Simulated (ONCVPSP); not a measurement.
PBE ONCV dataset for bromine, scalar-relativistic all-electron reference.

The input file (ONCVPSP 4.0.1):

```
# ATOM AND REFERENCE CONFIGURATION
# atsym  z   nc   nv     iexc    psfile
  Br 35.00    6    2        4      upf
#
#   n    l    f
    1    0    2.00
    2    0    2.00
    2    1    6.00
    3    0    2.00
    3    1    6.00
    3    2   10.00
    4    0    2.00
    4    1    5.00
#
# PSEUDOPOTENTIAL AND OPTIMIZATION
# lmax
    2
#
#   l,   rc,      ep,       ncon, nbas, qcut
    0    1.05    0.00    3    8    7.90
    1    1.35    0.00    3    6    5.00
    2    1.05    0.09    4    7   10.10
#
# LOCAL POTENTIAL
# lloc, lpopt,  rc(5),   dvloc0
    4    5    0.80    4.00
#
# VANDERBILT-KLEINMAN-BYLANDER PROJECTORs
# l, nproj, debl
    0    1    1.50
    1    2    2.00
    2    2    3.00
#
# MODEL CORE CHARGE
# icmod, fcfact, rcfact
    0    0.00    0.00
#
# LOG DERIVATIVE ANALYSIS
# epsh1, epsh2, depsh
   -2.00    5.00    0.02
#
# OUTPUT GRID
# rlmax, drl
    6.00    0.01
#
# TEST CONFIGURATIONS
# ncnf
    4
# nvcnf
#   n    l    f
    2
    4    0    2.00
    4    1    4.00
#
    2
    4    0    2.00
    4    1    3.00
#
    2
    4    0    2.00
    4    1    2.00
#
    2
    4    0    2.00
    4    1    4.50
#
```

Command:

```bash
oncvpsp.x < Br.dat > Br.out
```

Resulting log (shortened: citation, most of the input echo, consistency checks and plot data are left out):

```
ONCVPSP  (Optimized Norm-Conservinng Vanderbilt PSeudopotential)
scalar-relativistic version 4.0.1

#   n    l    f        energy (Ha)
    1    0    2.00    -4.8943222E+02
    2    0    2.00    -6.3690277E+01
    2    1    6.00    -5.6173473E+01
    3    0    2.00    -8.7490983E+00
    3    1    6.00    -6.3757134E+00
    3    2   10.00    -2.4518416E+00
    4    0    2.00    -7.3992800E-01
    4    1    5.00    -2.8883916E-01

Reference configufation results
  iterations    24
  all-electron total energy (Ha)   -2.60641272D+03

Begin loop to  construct optimized pseudo wave functions
and semi-local pseudopoentials for all angular momenta

Calculating optimized projector #   1

 for l=   0

    Fraction of norm inside rc  0.123712
    Optimizing pswf for qcut=   7.90 a_B^-1,  ecut=  31.18 Ha
    Residual kinetic energy error=  2.43D-04 Ha
 ERROR pspot:  first pseudo wave function has node,          program will stop
 ERROR pspot: try changing psp parameters for this l
```

The run stopped because the optimised pseudo-wave of the first projector has a node, so the radial equation cannot be inverted for a potential.

The run took about 0.29 s on one core of a shared server CPU.
